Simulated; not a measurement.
## Calibrating B2PLYP/def2-TZVPP on molecular compounds of Ge

The vertical ionisation energy (cation less neutral) in eV of 7 molecular compounds of Ge: x at B2PLYP/def2-TZVPP, y at CCSD(T)/def2-TZVPP. Shapes, held fixed at every level: PBE0-D4/def2-TZVP. Flexible molecules stand in one conformer, not always the lowest. Programs: an electronic-structure code.

| molecule | x (eV) | y (eV) |
| --- | --- | --- |
| C2H6GeS2 (SMILES C[S][Ge][S]C) | 8.70 | 8.83 |
| C4H9ClGeO (SMILES CC(C)(C)[O][Ge][Cl]) | 9.76 | 9.83 |
| GeBrCl (SMILES [Cl][Ge][Br]) | 10.03 | 10.04 |
| Ge(OH)Cl | 10.42 | 10.43 |
| Ge(OH)2 | 10.43 | 10.42 |
| Ge(OH)F | 10.95 | ? |
| GeF2 (SMILES [F][Ge][F]) | 11.64 | 11.64 |

Fit y = c + s·x to the known rows and predict y for Ge(OH)F.


1. Means of the 6 rows: x = 10.1633, y = 10.198.
2. Σ(Δx)² = 4.6393, Σ(Δx·Δy) = 4.4194, so the slope is 4.4194/4.6393 = 0.9526.
3. Intercept: 10.198 − (0.9526) × 10.1633 = 0.516. The largest residual of the fit is 0.035.
4. Ge(OH)F: 0.516 + 0.9526 × 10.95 = 10.95 eV.

CCSD(T)/def2-TZVPP gives 10.97 eV, so the prediction is off by -0.02 eV, within the largest residual. Uncorrected, B2PLYP/def2-TZVPP misses Ge(OH)F by -0.02 eV, and the other rows by 0.04 on average. The line makes this one worse. Left out in turn, the other rows are missed by 0.05 eV on average, worse than no correction. Cations run unrestricted. Relativity is left out for Br, Ge. Outer-core shells of Br, Ge are correlated, in sets that cover them unevenly.

Timing: 14 timed runs behind this (inputs of 3 to 16 atoms) needed 1.1 to 28 s of wall time each (median 7 s), on 2 to 4 threads of AMD EPYC 7R13 (where recorded), plus one NVIDIA H100 GPU for 4 of the runs. Launch command of the longest: `dft run in.yaml --threads 2 --pin off --events-out ev --progress --plain --max-ram 32768MiB --backend cpu`. Some hosts and some GPUs were shared with other jobs. The program was a development build.
